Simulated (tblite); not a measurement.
Species: C₆H₁₃As.
Cartesian coordinates in Å at the GFN2-xTB level; atoms count from 1:
```xyz
20
C6H13As angstrom
C     -2.234    0.323   -0.839
C     -1.034   -0.616   -0.785
C     -0.530   -0.807    0.647
C      0.074    0.505    1.134
As     1.016    1.314   -0.422
C      2.731    0.352   -0.194
C      0.130   -0.040   -1.587
H     -3.015   -0.003   -0.155
H     -1.931    1.337   -0.571
H     -2.649    0.349   -1.845
H     -1.336   -1.589   -1.193
H      0.239   -1.584    0.638
H     -1.336   -1.148    1.302
H      0.760    0.344    1.969
H     -0.711    1.180    1.484
H      2.561   -0.690    0.074
H      3.306    0.388   -1.119
H      3.322    0.825    0.589
H     -0.222    0.394   -2.525
H      0.852   -0.822   -1.835
```

All values are computed: GFN2-xTB (tblite) harmonic vibrations without scaling, gas phase. Against measured fundamentals such values can be off by several per cent, at times by over 20. One conformer, not necessarily the lowest.

Harmonic wavenumbers (cm⁻¹): 84.1, 145.4, 163.2, 201.6, 217.5, 275.7, 330.5, 371.1, 409.1, 520.5, 567.3, 593.6, 658.8, 755.5, 774.0, 817.1, 830.7, 858.2, 931.2, 963.2, 1016.5, 1027.8, 1055.3, 1079.1, 1118.8, 1157.9, 1206.0, 1212.2, 1256.3, 1292.8, 1305.1, 1325.1, 1342.1, 1409.7, 1453.4, 1461.7, 1465.7, 1468.7, 1490.8, 1499.6, 1506.1, 2902.9, 2933.6, 2936.0, 2947.0, 2955.2, 2958.4, 2964.9, 2983.9, 2987.0, 2988.5, 2992.0, 3021.9, 3028.5.

A = 3169, B = 1368, C = 1282 MHz; mass 160.023 u (most abundant isotopes); point group C1, symmetry number 1.

Q: What is the zero-point energy?

A: Half the sum of the wavenumbers: 38109 cm⁻¹ = 455.89 kJ/mol.

Q: Give the ideal-gas entropy at 273.15 K and 1 bar in the rigid-rotor, harmonic-oscillator model (classical rotation).

A: Translation 170.33, rotation 117.94, vibration 81.93: S = 370.2 J/(mol K).

Q: And Cp and H(273.15 K) − H(0)?

A: Cp = 138.05 J/(mol K), of which vibrations give 104.79 (their classical limit is 54 R = 449.0); H(273.15 K) − H(0) = 22.24 kJ/mol without the zero-point energy, 13.16 from vibrations.

Q: What must be added to the electronic energy to get the Gibbs energy at 273.15 K and 1 bar?

A: ZPE + [H(273.15 K) − H(0)] − T·S = 455.89 + 22.24 − 101.12 = 377.01 kJ/mol.

Q: How do the functions run with temperature in this model?

A: 
| T (K) | S (J/(mol K)) | Cp (J/(mol K)) | H − H(0) (kJ/mol) | G − H(0) (kJ/mol) | ln q(vib) |
| --- | --- | --- | --- | --- | --- |
| 50 | 236.0 | 44.2 | 1.82 | -9.98 | 0.12 |
| 100 | 273.7 | 66.9 | 4.60 | -22.76 | 0.72 |
| 298.15 | 382.8 | 149.1 | 25.83 | -88.29 | 4.60 |
| 373.15 | 419.8 | 182.0 | 38.26 | -118.40 | 6.24 |
| 500 | 480.2 | 231.4 | 64.59 | -175.51 | 9.13 |
| 750 | 588.5 | 302.4 | 131.95 | -309.41 | 14.91 |
| 1000 | 682.4 | 350.0 | 213.87 | -468.55 | 20.49 |

q(vib) and H(0) count from the zero-point level.

Q: Blend soft modes into free rotors: weight 1/[1 + (100 cm⁻¹/ν̃)⁴] for the oscillator and the rest for a rotor with moment μB/(μ + B), μ = h/(8π²ν), B = 10⁻⁴⁴ kg m². What vibrational entropy results?

A: 80.00 J/(mol K) in place of 81.93, which changes −T·S at 273.15 K by +0.53 kJ/mol.

Hindered rotation and anharmonicity are outside this model. Other conformers, if any are populated, would add a mixing term that is left out. The structure is chiral; the term R ln 2 for an equal mix with its mirror image is left out.

Time and hardware: the GFN2-xTB harmonic vibrations run behind this (20 atoms in its input) took 1.2 s of wall time on one thread of Arm Neoverse N1. The host was shared with other jobs, which can slow a run.
